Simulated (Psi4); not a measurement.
pyrrole (C4H5N), singlet, at a GFN2-xTB geometry.

Input for Psi4:
```
memory 2 GB

molecule {
0 1
H     0.02331855   -0.00569419    2.12133513
N     0.01225989   -0.00299376    1.11530690
C    -0.00104268    1.10746771    0.33287593
C     0.00829435   -1.10923850    0.32682311
C    -0.01369937    0.70723215   -0.97433836
C    -0.00776355   -0.70199109   -0.97818631
H    -0.00054049    2.09153871    0.75876769
H     0.01709616   -2.09558146    0.74733455
H    -0.02586159    1.34596924   -1.83515419
H    -0.01456440   -1.33609757   -1.84247771
}

set {
  basis 3-21g
}

energy('r2scan')
print_variables()
```

Problem. Give the dipole moment at the level R2SCAN/3-21G (Psi4 1.11).

Solution. 2.09 D

Problem. Predict the total energy from R2SCAN/3-21G.

Solution. -208.8889 Eh
